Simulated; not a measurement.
Species: the fermium ion Fm5+. Configuration: [Rn] 5f9.

All-electron calculation, Dirac Kohn-Sham, PBE, spin-unpolarised, spherical densities, finite nucleus; open shells are shared between the two j in proportion to 2j + 1; Fermi nuclear charge, rms radius 5.89 fm (estimated from 0.836 A^(1/3) + 0.57 fm). Program: a radial shooting solver on a logarithmic mesh with Libxc functionals.

Energy parts (eV):
part                       energy
total                  -949015.75
kinetic                1221444.92
electron-nucleus      -2498640.45
Hartree                 343372.74
exchange-correlation    -15192.96

Orbitals (lengths in bohr, moments of r in powers of bohr; <r^-3> diverges for s and p1/2):
orbital	occ.	eigenvalue (eV)	<r^2>	<1/r>	<r>	<r^-3>	small-component weight
1s1/2	2	-142204.7	0.0002052	143.4	0.01201	-	1.55e-01
2s1/2	2	-27494.33	0.002977	37.02	0.04948	-	3.72e-02
2p1/2	2	-26634.19	0.002004	37.10	0.03950	-	3.75e-02
2p3/2	4	-20788.26	0.003160	25.12	0.05089	48050	3.05e-02
3s1/2	2	-7170.360	0.01934	13.32	0.1294	-	1.29e-02
3p1/2	2	-6767.291	0.01719	13.26	0.1208	-	1.29e-02
3p3/2	4	-5391.187	0.02321	10.07	0.1412	12370	1.08e-02
3d3/2	4	-4755.662	0.01722	9.977	0.1211	2220	1.07e-02
3d5/2	6	-4491.251	0.01880	9.396	0.1270	1619	1.03e-02
4s1/2	2	-1961.365	0.08817	5.717	0.2792	-	4.85e-03
4p1/2	2	-1773.016	0.08688	5.614	0.2760	-	4.75e-03
4p3/2	4	-1399.385	0.1125	4.525	0.3147	3420	3.96e-03
4d3/2	4	-1101.682	0.1095	4.352	0.3084	586.7	3.74e-03
4d5/2	6	-1035.336	0.1173	4.147	0.3194	415.0	3.55e-03
4f5/2	6	-643.1406	0.1061	3.909	0.3021	107.7	3.21e-03
4f7/2	8	-624.7070	0.1097	3.833	0.3074	99.55	3.14e-03
5s1/2	2	-502.2321	0.3595	2.598	0.5669	-	1.69e-03
5p1/2	2	-424.1503	0.3823	2.489	0.5834	-	1.59e-03
5p3/2	4	-326.9891	0.4943	2.074	0.6636	885.3	1.29e-03
5d3/2	4	-212.2075	0.5926	1.860	0.7228	131.2	1.07e-03
5d5/2	6	-197.6757	0.6371	1.779	0.7495	91.16	1.01e-03
5f5/2	3.85714	-70.3398	1.140	1.331	0.9828	14.17	5.99e-04
5f7/2	5.14286	-68.0155	1.193	1.299	1.005	12.84	5.76e-04
6s1/2	2	-121.3558	1.628	1.121	1.209	-	4.44e-04
6p1/2	2	-96.5374	1.936	1.017	1.317	-	3.73e-04
6p3/2	4	-78.6104	2.583	0.8514	1.522	158.0	2.81e-04

The highest occupied level is 5f7/2 at -68.016 eV. Summed over all electrons, <r^2> = 41.47 bohr^2, which gives a Langevin (diamagnetic) susceptibility term of -32.8 x 10^-6 cm^3/mol.

Timing: the run behind this took 0.16 s on one thread (processor not recorded).
